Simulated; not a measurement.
Born–Oppenheimer molecular dynamics of CH₉FOSi₃ (15 atoms, charge 0, multiplicity 1). It starts from a relaxed structure.

The calculation used RKS PBE0-D4/6-31G.

```
ensemble        : NVT, Langevin thermostat
time step       : 1 fs
steps asked     : 71
set temperature : 700 K
friction        : 0.001 /fs
seed            : 413111
```

First frame:

```xyz
15
Properties=species:S:1:pos:R:3
F -2.003 -0.560 0.679
C -1.589 -1.052 -0.620
Si 0.286 -0.649 -0.773
Si 1.338 -1.468 1.171
O 0.451 1.040 -0.905
Si 0.077 2.552 -0.208
H -2.191 -0.534 -1.375
H -1.802 -2.125 -0.658
H 0.812 -1.267 -2.042
H 0.888 -2.887 1.400
H 0.955 -0.641 2.363
H 2.835 -1.462 1.028
H 0.326 2.522 1.277
H -1.365 2.900 -0.458
H 0.961 3.582 -0.848
```

Task: How far do the bonds stretch over the last three quarters of this one trajectory? (Pairs bonded in most of those frames.)

Result: 
| bond | mean (Å) | spread (Å) | shortest | longest |
| --- | --- | --- | --- | --- |
| F1–C2 | 1.481 | 0.062 | 1.36 | 1.56 |
| C2–Si3 | 1.932 | 0.035 | 1.87 | 1.97 |
| C2–H7 | 1.109 | 0.066 | 1.01 | 1.20 |
| C2–H8 | 1.102 | 0.044 | 1.03 | 1.17 |
| Si3–Si4 | 2.381 | 0.080 | 2.25 | 2.47 |
| Si3–O5 | 1.714 | 0.027 | 1.67 | 1.77 |
| Si3–H9 | 1.509 | 0.025 | 1.46 | 1.55 |
| Si4–H10 | 1.513 | 0.085 | 1.39 | 1.63 |
| Si4–H11 | 1.507 | 0.023 | 1.46 | 1.54 |
| Si4–H12 | 1.507 | 0.014 | 1.48 | 1.53 |
| O5–Si6 | 1.723 | 0.038 | 1.66 | 1.78 |
| Si6–H13 | 1.508 | 0.005 | 1.50 | 1.52 |
| Si6–H14 | 1.507 | 0.013 | 1.49 | 1.53 |
| Si6–H15 | 1.500 | 0.019 | 1.47 | 1.53 |

Mean temperature of the second half: 388 K. The mean temperature of the second half is 45 % below the set value. A run of 0.071 ps of so small a system gives no equilibrium averages. Limits of this set-up: no polarisation functions.

Run time: 9.1 min on 1 thread of Arm Neoverse V1, with other jobs on the host, peak memory 0.21 GiB.
